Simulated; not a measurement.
**Nudged elastic band run: F3H4HfNS**

Input file:

```yaml
crystal:
  periodic: [false, false, false]
  atoms:
    - { symbol: Hf, position_ang: [-0.01819, -0.007629, 0.225072] }
    - { symbol: "N", position_ang: [0.32611, -0.243804, 2.220221] }
    - { symbol: H, position_ang: [0.513933, -1.130495, 2.688665] }
    - { symbol: H, position_ang: [0.537783, 0.509963, 2.87462] }
    - { symbol: F, position_ang: [1.714492, 0.061697, -0.611147] }
    - { symbol: F, position_ang: [-0.588254, 1.812476, -0.124897] }
    - { symbol: F, position_ang: [-0.643894, -1.680522, -0.530566] }
    - { symbol: S, position_ang: [-3.01345, 0.010949, 0.482438] }
    - { symbol: H, position_ang: [-3.2166, -1.070077, 1.270206] }
    - { symbol: H, position_ang: [-3.18313, 0.887841, 1.498088] }
basis:
  gaussian: { orbitals: def2-SVP }
hamiltonian:
  xc: b3lyp
neb:
  order_check: false
  images: 5
  f_tol: 0.05
  max_iterations: 60
  final_atoms:
    - { symbol: Hf, position_ang: [-0.5871243, -0.16832959, 0.02211269] }
    - { symbol: "N", position_ang: [-0.25622678, 0.44255026, 2.36811313] }
    - { symbol: H, position_ang: [-0.08575966, -0.36753473, 2.97063126] }
    - { symbol: H, position_ang: [0.55924812, 1.05542362, 2.46289749] }
    - { symbol: F, position_ang: [1.08710585, -1.0691478, 0.35979306] }
    - { symbol: F, position_ang: [-0.4809386, 1.75139644, -0.15481342] }
    - { symbol: F, position_ang: [-0.95973655, -0.70821185, -1.78505199] }
    - { symbol: S, position_ang: [-2.648998, -1.11815831, 1.0656722] }
    - { symbol: H, position_ang: [-3.14974926, -1.61697133, -0.08893606] }
    - { symbol: H, position_ang: [-1.04902081, 0.9493823, 2.77228163] }
  initial_path:
    images:
      - { positions_ang: [[-0.01819, -0.007629, 0.225072], [0.32611, -0.243804, 2.220221], [0.513933, -1.130495, 2.688665], [0.537783, 0.509963, 2.87462], [1.714492, 0.061697, -0.611147], [-0.588254, 1.812476, -0.124897], [-0.643894, -1.680522, -0.530566], [-3.01345, 0.010949, 0.482438], [-3.2166, -1.070077, 1.270206], [-3.18313, 0.887841, 1.498088]] }
      - { positions_ang: [[-0.02929317, 0.01126263, 0.13944377], [0.24055639, -0.164791, 2.32172048], [0.0854605, -0.86067763, 2.82189725], [0.67867638, 0.43477658, 2.9229604], [1.73673412, 0.08474213, -0.66640694], [-0.74892094, 1.75632047, -0.28626163], [-0.74826679, -1.64851971, -0.5819871], [-2.91205264, -0.01256934, 0.65211602], [-3.30203214, -1.02680174, 0.91880435], [-2.5720617, 0.57665661, 1.7504134]] }
      - { positions_ang: [[-0.04039633, 0.03015425, 0.05381553], [0.15500277, -0.08577799, 2.42321996], [-0.34301201, -0.59086026, 2.9551295], [0.81956975, 0.35959016, 2.97130081], [1.75897625, 0.10778725, -0.72166688], [-0.90958788, 1.70016494, -0.44762627], [-0.85263958, -1.61651741, -0.63340819], [-2.81065529, -0.03608768, 0.82179404], [-3.38746429, -0.98352648, 0.56740271], [-1.96099341, 0.26547223, 2.0027388]] }
      - { positions_ang: [[-0.0514995, 0.04904588, -0.0318127], [0.06944916, -0.00676499, 2.52471943], [-0.77148451, -0.3210429, 3.08836174], [0.96046313, 0.28440373, 3.01964121], [1.78121837, 0.13083238, -0.77692682], [-1.07025482, 1.64400941, -0.6089909], [-0.95701237, -1.58451512, -0.68482929], [-2.70925793, -0.05960602, 0.99147206], [-3.47289643, -0.94025122, 0.21600106], [-1.34992511, -0.04571216, 2.25506421]] }
      - { positions_ang: [[-0.2300411, -0.02341261, -0.01383757], [-0.03910949, 0.14300676, 2.47251733], [-0.54290956, -0.33654017, 3.04911825], [0.82672479, 0.54141036, 2.83405997], [1.54984753, -0.26916101, -0.3980202], [-0.87381608, 1.67980509, -0.45759841], [-0.95792043, -1.29241403, -1.05157019], [-2.68917129, -0.41245678, 1.01620544], [-3.36518071, -1.16582459, 0.11435535], [-1.24962368, 0.28598599, 2.42747001]] }
      - { positions_ang: [[-0.4085827, -0.0958711, 0.00413756], [-0.14766813, 0.29277851, 2.42031523], [-0.31433461, -0.35203745, 3.00987476], [0.69298645, 0.79841699, 2.64847873], [1.31847669, -0.66915441, -0.01911357], [-0.67737734, 1.71560076, -0.30620591], [-0.95882849, -1.00031294, -1.41831109], [-2.66908465, -0.76530755, 1.04093882], [-3.25746499, -1.39139796, 0.01270965], [-1.14932224, 0.61768414, 2.59987582]] }
      - { positions_ang: [[-0.5871243, -0.16832959, 0.02211269], [-0.25622678, 0.44255026, 2.36811313], [-0.08575966, -0.36753473, 2.97063126], [0.55924812, 1.05542362, 2.46289749], [1.08710585, -1.0691478, 0.35979306], [-0.4809386, 1.75139644, -0.15481342], [-0.95973655, -0.70821185, -1.78505199], [-2.648998, -1.11815831, 1.0656722], [-3.14974926, -1.61697133, -0.08893606], [-1.04902081, 0.9493823, 2.77228163]] }
```

Run as:

```bash
$ dft run input.yaml --threads 4 --pin off --max-ram 5120MiB --backend cpu --events-out ev --progress --plain --runs-dir out
```

Output, in part (warnings, iteration lines, the closing report on the highest movable image, with atoms numbered from 0):

```
NEB end point (image 0): max|allowed force component| = 8.008e-3 eV/Å (the criterion of neb.relax_end_points is 1.000e-2)
NEB end point (image 6): max|allowed force component| = 2.289e-2 eV/Å (the criterion of neb.relax_end_points is 1.000e-2)
NEB iter   1: max|band force component| = 1.102e1 eV/Å  barrier→ = 4.7254 eV  barrier← = 5.7752 eV  Δτ_max = 0.2000 Å  (203 SCF iters)
NEB iter   2: max|band force component| = 4.341e0 eV/Å  barrier→ = 2.6635 eV  barrier← = 3.7133 eV  Δτ_max = 0.2000 Å  (170 SCF iters)
NEB iter   3: max|band force component| = 2.024e0 eV/Å  barrier→ = 1.5452 eV  barrier← = 2.5949 eV  Δτ_max = 0.2000 Å  (178 SCF iters)
NEB iter   4: max|band force component| = 1.219e0 eV/Å  barrier→ = 0.9841 eV  barrier← = 2.0338 eV  Δτ_max = 0.2000 Å  (177 SCF iters)
NEB iter   5: max|band force component| = 1.551e0 eV/Å  barrier→ = 0.8404 eV  barrier← = 1.8902 eV  Δτ_max = 0.1004 Å  (155 SCF iters)
NEB iter   6: max|band force component| = 1.305e0 eV/Å  barrier→ = 0.6257 eV  barrier← = 1.6755 eV  Δτ_max = 0.1017 Å  (150 SCF iters)
NEB iter   7: max|band force component| = 8.640e-1 eV/Å  barrier→ = 0.3363 eV  barrier← = 1.3861 eV  Δτ_max = 0.2000 Å  (156 SCF iters)
NEB iter   8: max|band force component| = 1.240e0 eV/Å  barrier→ = 0.1832 eV  barrier← = 1.2329 eV  Δτ_max = 0.1000 Å  (154 SCF iters)
NEB iter   9: max|band force component| = 7.903e-1 eV/Å  barrier→ = 0.2069 eV  barrier← = 1.2567 eV  Δτ_max = 0.0997 Å  (158 SCF iters)
NEB iter  10: max|band force component| = 2.521e-1 eV/Å  barrier→ = 0.1984 eV  barrier← = 1.2481 eV  CI = image 2  Δτ_max = 0.1517 Å  (152 SCF iters)
NEB iter  11: max|band force component| = 4.091e-1 eV/Å  barrier→ = 0.2600 eV  barrier← = 1.3098 eV  CI = image 2  Δτ_max = 0.0756 Å  (154 SCF iters)
NEB iter  12: max|band force component| = 6.877e-1 eV/Å  barrier→ = 0.2999 eV  barrier← = 1.3497 eV  CI = image 2  Δτ_max = 0.1545 Å  (153 SCF iters)
NEB iter  13: max|band force component| = 2.752e-1 eV/Å  barrier→ = 0.3904 eV  barrier← = 1.4402 eV  CI = image 2  Δτ_max = 0.1483 Å  (164 SCF iters)
NEB iter  14: max|band force component| = 2.711e-1 eV/Å  barrier→ = 0.3871 eV  barrier← = 1.4368 eV  CI = image 2  Δτ_max = 0.0957 Å  (150 SCF iters)
NEB iter  15: max|band force component| = 1.771e-1 eV/Å  barrier→ = 0.3800 eV  barrier← = 1.4298 eV  CI = image 2  Δτ_max = 0.0422 Å  (155 SCF iters)
NEB iter  16: max|band force component| = 7.894e-2 eV/Å  barrier→ = 0.3781 eV  barrier← = 1.4279 eV  CI = image 2  Δτ_max = 0.0406 Å  (158 SCF iters)
NEB iter  17: max|band force component| = 7.450e-2 eV/Å  barrier→ = 0.3778 eV  barrier← = 1.4276 eV  CI = image 2  Δτ_max = 0.0054 Å  (157 SCF iters)
NEB iter  18: max|band force component| = 4.062e-2 eV/Å  barrier→ = 0.3777 eV  barrier← = 1.4274 eV  CI = image 2  Δτ_max = 0.0000 Å  (288 SCF iters)
Total energy: -21845.99806767 eV, -802.8256212375 hartree
Atom 0 at    -0.231337     0.061220     0.039045 Å, force     0.001577    -0.004727    -0.014232 eV/Å
Atom 1 at    -0.211178    -0.069285     2.198045 Å, force     0.007751     0.008443     0.040958 eV/Å
Atom 2 at     0.072851    -0.931936     2.670216 Å, force    -0.007331    -0.009035    -0.013269 eV/Å
Atom 3 at     0.145517     0.705527     2.764406 Å, force    -0.003596     0.007576    -0.008439 eV/Å
Atom 4 at     1.661717    -0.123794    -0.222623 Å, force    -0.000466    -0.001685    -0.003972 eV/Å
Atom 5 at    -0.470866     1.826476    -0.669043 Å, force    -0.000557    -0.005260     0.002105 eV/Å
Atom 6 at    -0.804483    -1.521470    -0.886567 Å, force     0.003165     0.007581     0.001667 eV/Å
Atom 7 at    -2.902350     0.241493     1.081474 Å, force    -0.003271    -0.004965     0.004824 eV/Å
Atom 8 at    -3.152688    -1.086177     0.992178 Å, force    -0.001383     0.003578    -0.002019 eV/Å
Atom 9 at    -1.678383     0.048344     2.025570 Å, force     0.004112    -0.001507    -0.007622 eV/Å
Dipole moment:     0.028734    -0.214646     0.779575 e Å
```

The run converged. A vibrational analysis at the climbing image gives one clearly imaginary mode, 841i cm⁻¹: a first-order saddle point. The orbitals stay closed-shell, which can raise the energy where a bond breaks towards radicals; this wasn't checked here.

Final band (atoms are numbered from 1 in the order of the input):

```csv
image,path coordinate (Å),energy (eV),S8–H10 (Å),N2–H10 (Å)
0,0.00,0.00,1.35,3.76
1,1.29,0.05,1.35,2.82
2,2.58,0.38,1.56,1.48
3,3.63,-0.59,2.51,1.03
4,4.67,-0.72,2.63,1.02
5,5.71,-0.96,2.76,1.02
6,6.75,-1.05,3.12,1.02
```

The run took 4.2 min on 4 threads of Arm Neoverse V1, with other jobs on the host, peak memory 0.35 GiB.
